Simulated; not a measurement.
Mn(S2CMe)3 (C₆H₉MnS₆). Charge 0, multiplicity 5. Geometry PBE-D4/def2-SVP.

Cartesian coordinates in Å:
```
Mn -0.0657 -0.0718 -0.0168
S -0.9414 -0.2577 2.4251
C -1.5896 1.2449 2.0032
C -2.3497 2.0733 3.0027
S -1.3413 1.8815 0.4266
H -3.0995 2.7208 2.5071
H -2.8398 1.4281 3.7566
H -1.6373 2.7370 3.5392
S 0.8281 -2.2646 -0.3318
C -0.7125 -2.5989 -0.9821
C -1.0707 -3.9666 -1.4742
S -1.8418 -1.3206 -1.0128
H -1.7754 -3.9065 -2.3271
H -0.1657 -4.5344 -1.7653
H -1.5798 -4.5270 -0.6601
S 2.0061 0.9195 0.5896
C 2.2101 1.2899 -1.0768
C 3.4846 1.9581 -1.5147
S 1.0173 0.8649 -2.1946
H 3.3250 2.5334 -2.4465
H 3.8894 2.6173 -0.7219
H 4.2495 1.1794 -1.7252
```

LC-ωPBE has ω = 0.4 bohr⁻¹. At r2SCAN-D4/def2-TZVP, PBE0-D4/def2-TZVP, LC-ωPBE/def2-TZVP the charge 0 quintet is spin-contaminated (final ⟨S²⟩ up to 6.18, 6.00 for a pure state).

Q: Estimate the α-spin orbital energies around the gap (eV) with HF/STO-3G, PBE-D4/def2-SVP, r2SCAN-D4/def2-TZVP, PBE0-D4/def2-TZVP, LC-ωPBE/def2-TZVP.

A: 
```csv
orbital,HF/STO-3G,PBE-D4/def2-SVP,r2SCAN-D4/def2-TZVP,PBE0-D4/def2-TZVP,LC-ωPBE/def2-TZVP
HOMO−9,-9.53,-7.31,-8.05,-9.28,-12.10
HOMO−8,-9.14,-7.09,-7.79,-9.16,-12.01
HOMO−7,-7.63,-6.88,-7.63,-9.03,-11.85
HOMO−6,-7.44,-6.42,-6.75,-7.60,-10.08
HOMO−5,-7.14,-6.31,-6.65,-7.46,-9.96
HOMO−4,-6.82,-5.95,-6.41,-7.31,-9.80
HOMO−3,-6.29,-5.88,-6.22,-7.14,-9.76
HOMO−2,-5.76,-5.72,-6.14,-6.94,-9.37
HOMO−1,-5.58,-5.68,-6.06,-6.80,-9.20
HOMO,-5.21,-4.12,-4.61,-5.74,-8.21
LUMO,4.88,-3.71,-4.01,-3.53,-1.82
LUMO+1,5.57,-3.05,-3.18,-2.48,-0.48
LUMO+2,5.67,-2.65,-2.77,-2.04,0.01
LUMO+3,6.93,-2.59,-2.72,-1.98,0.07
LUMO+4,10.54,-0.14,-0.38,0.35,2.65
LUMO+5,10.86,0.49,0.33,0.90,2.84
β HOMO,-5.71,-5.70,-6.05,-6.80,-9.18
β LUMO,5.08,-3.46,-3.34,-2.57,-0.54
```

Time and hardware: 5 timed runs behind this (inputs of 22 atoms) needed 3.3 to 74 s of wall time each (median 35 s), on 8 threads of Arm Neoverse V2. Among them: PBE-D4/def2-SVP single point, 7 s; r2SCAN-D4/def2-TZVP single point, 35 s; LC-wPBE/def2-TZVP single point, 44 s; PBE0-D4/def2-TZVP single point, 74 s. Launch command: `dft run in.yaml --threads 8 --pin off --events-out ev --progress --plain --max-ram 19148MiB`. This isn't a like-for-like benchmark. The hosts were shared, so the times are rough. The program was a development build.
